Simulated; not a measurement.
All-electron atom: Os4+ in [Xe] 4f14 5d4 (the NIST ground configuration).

All-electron calculation, scalar-relativistic Kohn-Sham, PBE, spin-unpolarised, spherical densities, finite nucleus; Fermi nuclear charge, rms radius 5.4126 fm. Program: a radial shooting solver on a logarithmic mesh with Libxc functionals.

Energy parts (eV):
| part | energy |
|---|---|
| total | -469319.33 |
| kinetic | 519972.35 |
| electron-nucleus | -1159658.32 |
| Hartree | 179529.09 |
| exchange-correlation | -9162.45 |

Orbitals (lengths in bohr, moments of r in powers of bohr; <r^-3> diverges for s and p1/2; r(max) is where P^2 peaks):
orbital  occ.  eigenvalue (eV)  <r^-3>   r(max)      <r^2>   <1/r>
1s          2        -73892.45       -  0.01103  0.0004336   90.42
2s          2        -12908.25       -  0.06340   0.006643   21.17
2p          6        -11248.97   21900  0.05219   0.005532   19.05
3s          2        -3039.406       -   0.1788    0.04299   7.845
3p          6        -2551.941    4934   0.1774    0.04388   7.212
3d         10        -2006.554   625.9   0.1444    0.03637   6.804
4s          2        -677.7718       -   0.4048     0.2105   3.345
4p          6        -517.8254    1162   0.4251     0.2399   3.033
4d         10        -318.9946   127.3   0.4346     0.2766   2.707
4f         14         -98.0328   22.99   0.4055     0.3789   2.244
5s          2        -137.0086       -   0.9121      1.120   1.343
5p          6         -95.7505   186.3    1.026      1.487   1.146
5d          4         -48.1621   12.49    1.295      2.707  0.8373
5f          0         -17.7964  0.4572    2.811      11.77  0.3778
6s          0         -40.8939       -    2.147      6.022  0.5521
6p          0         -31.2870   32.40    2.554      8.426  0.4639

The highest occupied level is 5d at -48.162 eV. Summed over all electrons, <r^2> = 32.68 bohr^2, which gives a Langevin (diamagnetic) susceptibility term of -25.9 x 10^-6 cm^3/mol.

The calculation behind this took 0.21 s (wall time) on one thread (processor not recorded).
